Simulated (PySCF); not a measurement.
Order these species by their calculated properties.

Each SMILES stands for a single optimised conformer of the isolated species, non-relativistic unless stated; the electronic structure was computed with PySCF and density fitting.

Dipoles, sizes and rotational constants follow the conformer. The torsions of the flexible species, by atom-mapped SMILES:
- `[CH2:1]=[CH:2][C:3]([OH:4])[CH2:5][CH2:6][F:7]`: C1–C2–C3–O4 180°, C2–C3–C5–C6 -112°, C3–C5–C6–F7 -69°, H–O4–C3–C2 171°
- `[CH2:1]=[CH:2][C:3](=[O:4])[CH2:5][CH:6][CH2+:7]`: C1–C2–C3–O4 -14°, C2–C3–C5–C6 -154°, C3–C5–C6–C7 119°
- `[CH2+:1][C:2]([CH:3]=[C:4]=[O:5])[CH2:6][CH3:7]`: C1–C2–C3–C4 0°, C1–C2–C6–C7 180°
- `[H]/[C:1]=[C:2](/[F:3])[CH2:4][NH:5][CH3:6]`: C1–C2–C4–N5 -98°, C2–C4–N5–C6 -65°
- `[NH:1][CH2:2][C@@H:3]1[CH2:4][C@@H:5]1[F:6]`: N1–C2–C3–C4 -87°, H–N1–C2–C3 3°
- `[CH3:1][CH:2][C@@H:3]([CH3:4])/[CH:5]=[CH:6]/[F:7]`: C1–C2–C3–C4 147°, C2–C3–C5–C6 102°
- `[NH2:1][CH2:2][C@@H:3]1[CH:4][C@@H:5]1[F:6]`: N1–C2–C3–C4 155°, H–N1–C2–C3 175°, H–N1–C2–C3 -67°

The conformers of `C=C[C@H]1CN[Si](C)N1` [doublet state] aren't listed.

Question: Rank by isotropic g value, lowest first (unrestricted B3LYP/pcH-1, mean-field spin–orbit at GFN2-xTB geometries).
A. `C(=C)C(C[CH][CH2+])=O` [radical]
B. `CC(C)/[C+]=[C]/C=O` [radical]
C. `[NH]C[C@@H]1C[C@@H]1F` [radical]
D. `N1[Si](C)NC[C@@H]1C=C` [radical]
E. `[H]/[C]=C(/F)CNC` [radical]
F. `[CH2+][C](C=C=O)CC` [radical]
G. `C=C[C](O)CCF` [radical]

Answer: E (2.00203), D (2.00224), F (2.00261), B (2.00277), G (2.00302), A (2.00395), C (2.00450).

Question: Give the two extremes of that set as shifts from the free-electron value 2.002319.

Answer: `[H]/[C]=C(/F)CNC` [doublet state]: -290 ppm; `[NH]C[C@@H]1C[C@@H]1F` [doublet state]: +2180 ppm.

Question: Rank by smallest rotational constant, highest first (GFN2-xTB).
A. `CC1=C[CH][C+](C)O1` [radical]
B. `C[CH][C@@H](C)/C=C/F` [radical]
C. `[CH2+][C](C=C=O)CC` [radical]
D. `[NH]C[C@@H]1C[C@@H]1F` [radical]
E. `CC(C)/[C+]=[C]/C=O` [radical]
F. `NC[C@@H]1[CH][C@@H]1F` [radical]
G. `[H]/[C]=C(/F)CNC` [radical]
H. `C=C[C](O)CCF` [radical]

Answer: F (2.193 GHz), G (2.134 GHz), D (2.033 GHz), A (1.638 GHz), H (1.321 GHz), C (1.210 GHz), B (1.156 GHz), E (1.010 GHz).

Question: By how much do the two ends of that ranking differ?

Answer: By 1.183 GHz, between `NC[C@@H]1[CH][C@@H]1F` [doublet state] and `CC(C)/[C+]=[C]/C=O` [charge +1 and doublet state].

Time and hardware: 10 timed runs behind this (inputs of 13 to 19 atoms) needed 32 s to 2 min of wall time each (median 49 s), on one thread of various AMD EPYC and Arm Neoverse processors. The hosts were shared with other jobs.
